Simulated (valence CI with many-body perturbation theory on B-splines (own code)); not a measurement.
**Fr LVI: calculated level list**

Method: valence CI with perturbative core correlation (CI+MBPT): four valence electrons over a frozen Dirac-Fock core [Ar] 3d10, a basis of 11 s, 11 p, 9 d, 7 f, 5 g, 2 h, 1 i functions for each j, with the one-electron correlation potential Σ1, the two-electron term Σ2, the three-electron term Σ3, Breit, model QED; selected CI, second order for the rest (own B-spline code, finite nucleus).

The last digits are not significant, and no measured levels were compared; by estimate large intervals hold to a few tenths of a per cent, small ones and those within an open d or f shell to about a per cent.

Levels 46 to 72 of 72, with energies above the lowest level, (4s^2 4p1/2^2) J=0. "Leading %" is the weight of the configuration and term that name the level; weights of strongly mixed levels are sums over their largest components and can fall short. In the jj column 3d3/2^4 stands for four electrons in 3d with j = 3/2. Lifetimes count E1, E2, E3, M1 and M2 decay at the calculated energies, and are blank where another channel may lead or the interval is too uncertain; long ones can be off by a factor of two.

```tsv
No.	Configuration	Term	J	E (eV)	Leading %	Second component	Lifetime	Leading jj
46	4s 4p2 4d	3G	3	802.80	43	20 % 4s 4p2 4d 3F	346 fs	4s 4p1/2 4p3/2 4d3/2 (96 %)
47	4s 4p2 4d	5D	4	815.82	47	34 % 4s 4p2 4d 5F	81.0 ps	4s 4p1/2 4p3/2 4d5/2 (99 %)
48	4s 4p2 4d	3D	1	816.80	46	19 % 4s 4p2 4d 3P	172 fs	4s 4p1/2 4p3/2 4d3/2 (91 %)
49	4s 4p2 4d	3P	0	821.43	74	12 % 4s 4p2 4d 1S	186 fs	4s 4p1/2 4p3/2 4d3/2 (84 %)
50	4s 4p2 4d	3F	2	821.79	34	17 % 4s 4p2 4d 1D	158 fs	4s 4p1/2 4p3/2 4d3/2 (89 %)
51	4s 4p3	3P°	2	824.42	50	17 % 4s 4p3 5S°	467 fs	4s 4p3/2^3 (97 %)
52	4s 4p2 4d	3G	5	828.75	60	39 % 4s 4p2 4d 5F	40.2 ps	4s 4p1/2 4p3/2 4d5/2 (98 %)
53	4s 4p2 4d	3P	2	829.78	37	16 % 4s 4p2 4d 5P	1.30 ps	4s 4p1/2 4p3/2 4d5/2 (97 %)
54	4s 4p2 4f	3F°	2	834.53	43	34 % 4s 4p2 4f 5G°	1.54 ps	4s 4p1/2^2 4f5/2 (98 %)
55	4s 4p2 4f	3F°	3	835.61	29	15 % 4s 4p2 4f 5G°	2.10 ps	4s 4p1/2^2 4f5/2 (96 %)
56	4s 4p2 4d	3F	3	836.88	42	15 % 4s 4p2 4d 5P	1.16 ps	4s 4p1/2 4p3/2 4d5/2 (94 %)
57	4s 4p2 4d	3D	3	842.50	60	12 % 4s 4p2 4d 3F	845 fs	4s 4p1/2 4p3/2 4d5/2 (95 %)
58	4s 4p2 4d	3P	1	842.90	41	26 % 4s 4p2 4d 3D	990 fs	4s 4p1/2 4p3/2 4d5/2 (88 %)
59	4s 4p3	1P°	1	843.68	37	24 % 4s 4p3 3S°	216 fs	4s 4p3/2^3 (98 %)
60	4s 4p2 4d	1G	4	845.41	43	34 % 4s 4p2 4d 3F	1.54 ps	4s 4p1/2 4p3/2 4d5/2 (93 %)
61	4s 4p2 4d	1D	2	845.90	35	15 % 4s 4p2 4d 3F	1.02 ps	4s 4p1/2 4p3/2 4d5/2 (91 %)
62	4s 4p2 4f	3F°	4	850.50	37	19 % 4s 4p2 4f 5D°	3.05 ps	4s 4p1/2^2 4f7/2 (98 %)
63	4s 4p2 4d	3D	3	851.66	41	26 % 4s 4p2 4d 3F	396 fs	4s 4p1/2 4p3/2 4d5/2 (96 %)
64	4s 4p2 4d	3F	4	853.45	52	31 % 4s 4p2 4d 3G	544 fs	4s 4p1/2 4p3/2 4d5/2 (93 %)
65	4s 4p2 4f	3G°	3	854.64	26	21 % 4s 4p2 4f 1F°	2.73 ps	4s 4p1/2^2 4f7/2 (96 %)
66	4s 4p2 4d	3D	1	854.67	41	26 % 4s 4p2 4d 1P	740 fs	4s 4p1/2 4p3/2 4d5/2 (96 %)
67	4s 4p2 4d	3P	1	862.14	30	29 % 4s 4p2 4d 3S	607 fs	4s 4p1/2 4p3/2 4d5/2 (96 %)
68	4s 4p2 4d	3P	0	863.01	48	42 % 4s 4p2 4d 1S	694 fs	4s 4p1/2 4p3/2 4d5/2 (90 %)
69	4s 4p2 4d	3D	2	863.69	43	23 % 4s 4p2 4d 1D	442 fs	4s 4p1/2 4p3/2 4d5/2 (94 %)
70	4s 4p2 4d	1F	3	865.31	43	26 % 4s 4p2 4d 3F	386 fs	4s 4p1/2 4p3/2 4d5/2 (93 %)
71	4s 4p2 4d	3P	2	867.98	41	17 % 4s 4p2 4d 3F	310 fs	4s 4p1/2 4p3/2 4d5/2 (93 %)
72	4s2 4d2	3F	2	879.72	64	21 % 4s2 4d2 1D	126 fs	4s^2 4d3/2^2 (89 %)
```

Cost: the calculation behind this needed 3.3 min of wall time on one thread of Arm Neoverse V1. The host was shared, so the time is rough.
